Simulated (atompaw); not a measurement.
## Building the PAW (atompaw) potential for ruthenium (Ru) (LDA (PW92), scalar-relativistic).

The input file (atompaw 4.2.0.5):

```
Ru 44
LDA-PW scalarrelativistic loggrid 1500 logderivrange -8 5 326
5 5 4 0 0 0
5 0 1
5 1 0
4 2 7
0 0 0
c
c
c
v
v
c
c
v
v
c
v
2
1.45 1.35 1.45 0.95
n
n
y
3.95
n
bloechl sinc
3 0 troulliermartins
PWSCFOUT
UPFDX 0.0125d0 UPFXMIN -7.d0 UPFZMESH 44.d0
END
```

Command:

```bash
atompaw < Ru.input > Ru.log
```

Resulting log (summary file):

```
[... start of the log left out ...]

 Radial integration grid is logarithmic
 r0 =   1.9588811E-04 h =   8.6190767E-03   n =      1500 rmax =   8.0000000E+01

 Scalar relativistic calculation

 SCatom converged in   5 iterations
   nz     =  44.00
   delta  =       8.474945790163E-16

 Valence Electron Orbital energies:
  n  l      occupancy      energy
   4  0      2.0000000E+00 -5.6183155E+00
   5  0      1.0000000E+00 -3.3153413E-01
   4  1      6.0000000E+00 -3.4198330E+00
   5  1      0.0000000E+00 -7.5856679E-02
   4  2      7.0000000E+00 -3.9694022E-01

 Total energy
   Total                    :    -9052.55693289230476
   Valence                  :     -421.93601535676407

 PAW parameters:
       lmax =            2
         rc =    1.4535715235584152
        irc =         1035
   rc_shape =    1.3567083207390076
    rc_vloc =    1.4535715235584152
    rc_core =   0.95276982090037443

iter nodes cp cpmin cpmax 999 1 4.7141343E+01 -1.0000000E+02 4.7260866E+01
iter nodes del 999 1 19.545628304926844
bsolv iter cp 1000 46.320516071258062
iter nodes cp cpmin cpmax 1000 1 4.6320516E+01 -1.0000000E+02 4.7260866E+01
iter nodes del 1000 1 32.346051190458276
terminating projector 1000
```

The run stopped because the iteration for the Blöchl projector did not settle.

The run took about 4.6 s on one core of a shared server CPU.
